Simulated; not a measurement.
Two structures of CH5AlClNO, singlet, reached by relaxing down either side of one saddle point (PBE0-D4/def2-TZVP). Energies are electronic, without zero-point energy. Computed with an electronic-structure code (basis: def2-TZVPP and def2-QZVPP); correlated methods freeze the cores. Extrapolation: Hartree–Fock as exp(−7.88 √X), correlation as X^−2.97. First:

```json
{"atom": "Al1", "x (Å)": "-0.1408", "y (Å)": "-0.2959", "z (Å)": "1.1506"}
{"atom": "N2", "x (Å)": "1.3016", "y (Å)": "-1.2320", "z (Å)": "0.7995"}
{"atom": "O3", "x (Å)": "-0.9140", "y (Å)": "0.6646", "z (Å)": "0.0186"}
{"atom": "C4", "x (Å)": "-0.7407", "y (Å)": "1.0027", "z (Å)": "-1.3242"}
{"atom": "H5", "x (Å)": "0.1459", "y (Å)": "0.5342", "z (Å)": "-1.7706"}
{"atom": "Cl6", "x (Å)": "-0.9465", "y (Å)": "-0.3725", "z (Å)": "3.0738"}
{"atom": "H7", "x (Å)": "1.7720", "y (Å)": "-1.2697", "z (Å)": "-0.0890"}
{"atom": "H8", "x (Å)": "1.7720", "y (Å)": "-1.8106", "z (Å)": "1.4754"}
{"atom": "H9", "x (Å)": "-0.6352", "y (Å)": "2.0876", "z (Å)": "-1.4276"}
{"atom": "H10", "x (Å)": "-1.6143", "y (Å)": "0.6917", "z (Å)": "-1.9065"}
```

Second:

```
10
angstrom
Al -0.4497 0.1944 0.6379
N 1.1479 -0.9620 0.2987
O -1.4515 -0.1560 -0.7211
C -0.8826 1.2060 -0.8876
H 1.1065 -1.1720 -0.6957
Cl -0.6861 -0.0123 2.7251
H 1.1018 -1.8380 0.8120
H 2.0445 -0.5330 0.5037
H -1.6558 1.9768 -0.8806
H -0.2749 1.2960 -1.7924
```

**Question.** Which bonds change from the first to the second?

**Answer.** CH₅AlClNO ([CH3][O][Al]([NH2])[Cl]) → CH₂AlClO ([Cl][Al]1[CH2][O]1) + NH₃ (still joined by a long Al–N bond); bonds formed: Al1–C4, N2–H5; bonds broken: C4–H5; bonds weakened to dative contacts: Al1–N2.

**Question.** Give the saddle point's structure and its height above each. (To be estimated.)

**Answer.** The calculation gives: 273.0 kJ/mol above the first and 100.9 kJ/mol above the second (CCSD(T) at an estimated basis limit (MP2 extrapolated from triple and quadruple zeta, plus CCSD(T) − MP2 in triple zeta)).
```xyz
10
angstrom
Al -0.5185 -0.0894 0.8684
N 1.0688 -0.9182 0.2659
O -1.6417 -0.1050 -0.4093
C -0.6121 0.8314 -0.9070
H 0.7070 0.0576 -0.4665
Cl -0.7040 0.3556 2.8946
H 1.0539 -1.8388 -0.1544
H 1.9581 -0.7601 0.7207
H -0.9574 1.8690 -0.8668
H -0.3543 0.5979 -1.9456
```

No T1 diagnostic of these runs exceeds 0.013.

Labels in which every atom is bracketed show which atoms are joined, not bond orders.

For scale, one of the runs: CCSD(T)/def2-TZVPP, 247 basis functions, launched by `dft run in.yaml --threads 4 --pin off --events-out ev --progress --plain --max-ram 9574MiB`. The run took 2.6 min on 4 CPU threads of an Arm Neoverse V1 (shared host), with 5 GiB of host memory at its peak.
